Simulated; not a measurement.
Ionisation ladder of fermium, from Fm22+ to Fm43+. Each ion is in the ground configuration listed by NIST, and IE = E(next ion) - E(this ion). Calculated with a radial shooting solver on a logarithmic mesh with Libxc functionals: scalar-relativistic Kohn-Sham, r2SCAN, spin-polarised, spherical densities, finite nucleus; open shells are filled with parallel spins first (spin-orbit coupling, left out, can overturn this in heavy ions); meta-GGA in the generalised Kohn-Sham scheme; Fermi nuclear charge, rms radius 5.89 fm (estimated from 0.836 A^(1/3) + 0.57 fm).

Fm22+: configuration [Xe] 4f14 5d10; IE, Delta-SCF (eV) 625.61; -e(HOMO) (eV) 610.32; HOMO 5d; IE, NIST (eV) 616; kind theory; error (eV) +9.6
Fm23+: configuration [Xe] 4f14 5d9; IE, Delta-SCF (eV) 657.31; -e(HOMO) (eV) 641.91; HOMO 5d down; IE, NIST (eV) 647; kind theory; error (eV) +10.3
Fm24+: configuration [Xe] 4f14 5d8; IE, Delta-SCF (eV) 689.31; -e(HOMO) (eV) 673.78; HOMO 5d down; IE, NIST (eV) 680; kind theory; error (eV) +9.3
Fm25+: configuration [Xe] 4f14 5d7; IE, Delta-SCF (eV) 721.52; -e(HOMO) (eV) 705.93; HOMO 5d down; IE, NIST (eV) 716; kind theory; error (eV) +5.5
Fm26+: configuration [Xe] 4f14 5d6; IE, Delta-SCF (eV) 753.67; -e(HOMO) (eV) 738.20; HOMO 5d down; IE, NIST (eV) 749; kind theory; error (eV) +4.7
Fm27+: configuration [Xe] 4f14 5d5; IE, Delta-SCF (eV) 798.34; -e(HOMO) (eV) 782.14; HOMO 5d up; IE, NIST (eV) 782; kind theory; error (eV) +16.3
Fm28+: configuration [Xe] 4f14 5d4; IE, Delta-SCF (eV) 832.08; -e(HOMO) (eV) 815.78; HOMO 5d up; IE, NIST (eV) 837; kind theory; error (eV) -4.9
Fm29+: configuration [Xe] 4f14 5d3; IE, Delta-SCF (eV) 866.09; -e(HOMO) (eV) 849.67; HOMO 5d up; IE, NIST (eV) 871; kind theory; error (eV) -4.9
Fm30+: configuration [Xe] 4f14 5d2; IE, Delta-SCF (eV) 900.31; -e(HOMO) (eV) 883.82; HOMO 5d up; IE, NIST (eV) 909; kind theory; error (eV) -8.7
Fm31+: configuration [Xe] 4f14 5d1; IE, Delta-SCF (eV) 934.48; -e(HOMO) (eV) 918.10; HOMO 5d up; IE, NIST (eV) 944; kind theory; error (eV) -9.5
Fm32+: configuration [Xe] 4f14; IE, Delta-SCF (eV) 1142.0; -e(HOMO) (eV) 1124.7; HOMO 5p; IE, NIST (eV) 1110; kind theory; error (eV) +32.0
Fm33+: configuration [Kr] 4d10 4f14 5s2 5p5; IE, Delta-SCF (eV) 1178.3; -e(HOMO) (eV) 1161.3; HOMO 5p down; IE, NIST (eV) 1150; kind theory; error (eV) +28.3
Fm34+: configuration [Kr] 4d10 4f14 5s2 5p4; IE, Delta-SCF (eV) 1213.9; -e(HOMO) (eV) 1197.3; HOMO 5p down; IE, NIST (eV) 1190; kind theory; error (eV) +23.9
Fm35+: configuration [Kr] 4d10 4f14 5s2 5p3; IE, Delta-SCF (eV) 1264.1; -e(HOMO) (eV) 1246.3; HOMO 5p up; IE, NIST (eV) 1230; kind theory; error (eV) +34.1
Fm36+: configuration [Kr] 4d10 4f14 5s2 5p2; IE, Delta-SCF (eV) 1301.3; -e(HOMO) (eV) 1283.9; HOMO 5p up; IE, NIST (eV) 1370; kind theory; error (eV) -68.7
Fm37+: configuration [Kr] 4d10 4f14 5s2 5p1; IE, Delta-SCF (eV) 1337.8; -e(HOMO) (eV) 1320.8; HOMO 5p up; IE, NIST (eV) 1420; kind theory; error (eV) -82.2
Fm38+: configuration [Kr] 4d10 4f14 5s2; IE, Delta-SCF (eV) 1561.6; -e(HOMO) (eV) 1543.4; HOMO 5s; IE, NIST (eV) 1550; kind theory; error (eV) +11.6
Fm39+: configuration [Kr] 4d10 4f14 5s1; IE, Delta-SCF (eV) 1607.3; -e(HOMO) (eV) 1589.0; HOMO 5s up; IE, NIST (eV) 1600; kind theory; error (eV) +7.3
Fm40+: configuration [Kr] 4d10 4f14; IE, Delta-SCF (eV) 1919.6; -e(HOMO) (eV) 1883.9; HOMO 4f; IE, NIST (eV) 1770; kind theory; error (eV) +149.6
Fm41+: configuration [Kr] 4d10 4f13; IE, Delta-SCF (eV) 1993.3; -e(HOMO) (eV) 1957.1; HOMO 4f down; IE, NIST (eV) 1850; kind theory; error (eV) +143.3
Fm42+: configuration [Kr] 4d10 4f12; IE, Delta-SCF (eV) 2067.8; -e(HOMO) (eV) 2031.3; HOMO 4f down; IE, NIST (eV) 1940; kind theory; error (eV) +127.8
Fm43+: configuration [Kr] 4d10 4f11; IE, Delta-SCF (eV) 2143.2; -e(HOMO) (eV) 2106.3; HOMO 4f down; IE, NIST (eV) 2030; kind theory; error (eV) +113.2

Reference values: NIST Atomic Spectra Database (exp. = measured, semi-emp. = semi-empirical, theory = theoretical value adopted there). The ionisation energy per charge of the ion left behind rises most, in proportion, at Fm32+ ([Xe] 4f14), from 29.203 to 34.606 eV. Open shells are spherical and high-spin; term and fine-structure splittings are not resolved. Spin-orbit splitting is averaged out at the scalar-relativistic level.

Run times: 23 timed runs behind this needed 0.19 to 0.28 s of wall time each (median 0.25 s), on one thread (processor not recorded).
